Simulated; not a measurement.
Values are calculated unless marked as measured or tabulated.
S4+, configuration [Ne] 3s1.75 4s0.25 (fractional occupations, a model configuration).

Level of theory: non-relativistic Kohn-Sham, TASK exchange with Perdew-Wang LDA correlation, spin-polarised, spherical densities, point nucleus; open shells are filled with parallel spins first; meta-GGA in the generalised Kohn-Sham scheme (a radial shooting solver on a logarithmic mesh with Libxc functionals).

Energy parts (eV):
| part | energy |
|---|---|
| total | -10702.134 |
| kinetic | 10682.747 |
| electron-nucleus | -24721.955 |
| Hartree | 3982.520 |
| exchange-correlation | -645.445 |

Orbitals (lengths in bohr, moments of r in powers of bohr; <r^-3> diverges for s and p1/2; r(max) is where P^2 peaks):
orbital  occ.  eigenvalue (eV)  <r^-3>   r(max)
1s up       1        -2477.607       -  0.06373
1s down     1        -2477.496       -  0.06373
2s up       1        -278.7682       -   0.3894
2s down     1        -278.6844       -   0.3895
2p up       3        -223.2303   81.48   0.3255
2p down     3        -223.1305   81.53   0.3256
3s up       1         -67.6959       -    1.319
3s down  0.75         -66.5144       -    1.333
4s up    0.25         -26.9327       -    3.291

The highest occupied level is 4s up at -26.933 eV. Summed over all electrons, <r^2> = 9.674 bohr^2, which gives a Langevin (diamagnetic) susceptibility term of -7.66 x 10^-6 cm^3/mol. The density falls to 0.001 e/bohr^3 at r = 3.26 bohr. Virial ratio -V/T = 2.00181.

The calculation behind this took 0.1 s of wall time on one thread (processor not recorded).
